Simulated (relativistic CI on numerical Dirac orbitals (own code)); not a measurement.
## Radial parameters of Lr43+

Computed by Dirac-Coulomb-Breit CI, separate exchange-only KLI orbitals for each configuration, model QED (radiative potential, 1s self-energy scaled to tabulated hydrogen-like ionisation energies), unscaled Slater integrals (own radial code, finite nucleus).

Slater integrals F^k, G^k are unscaled and averaged over j, outside the closed core [Kr]; ζ comes from projecting the Hamiltonian with its Breit term on Σ l·s of the shell.

- 4d10 4f13 5s: ζ(4f) = 53186, G^3(4f,5s) = 55117 cm⁻¹; <r>(4f) = 0.2752, <r^2>(4f) = 0.08668, <r>(5s) = 0.4856, <r^2>(5s) = 0.2634 (bohr units).
- 4d10 4f12 5s2: F^2(4f,4f) = 384600, F^4(4f,4f) = 251070, F^6(4f,4f) = 183730, ζ(4f) = 53934 cm⁻¹; <r>(4f) = 0.2737, <r^2>(4f) = 0.08568 (bohr units).
- 4d10 4f13 5p: ζ(4f) = 53287, F^2(4f,5p) = 155810, G^2(4f,5p) = 46190, G^4(4f,5p) = 44151, ζ(5p) = 870610 cm⁻¹; <r>(4f) = 0.2751, <r^2>(4f) = 0.08659, <r>(5p) = 0.5245, <r^2>(5p) = 0.3088 (bohr units).

Averages of the first 10 configurations, taken without configuration mixing, which lowers the lowest level and can move excited configurations by several eV; other configurations of the list can lie among them:

```csv
Configuration,Parity,States,Average energy above the lowest level (eV)
4d10 4f14,even,1,0.1
4d10 4f13 5s,odd,28,309.6
4d10 4f12 5s2,even,91,634.3
4d10 4f13 5p,even,84,510.8
4d10 4f12 5s 5p,odd,1092,831.4
4d10 4f13 5d,odd,140,724.5
4d10 4f12 5p2,even,1365,1037.3
4d9 4f14 5s,even,20,782.1
4d10 4f12 5s 5d,even,1820,1048.8
4d9 4f13 5s2,odd,140,1103.4
```

Cost: the calculation behind this took 1.6 s on one thread (processor not recorded).
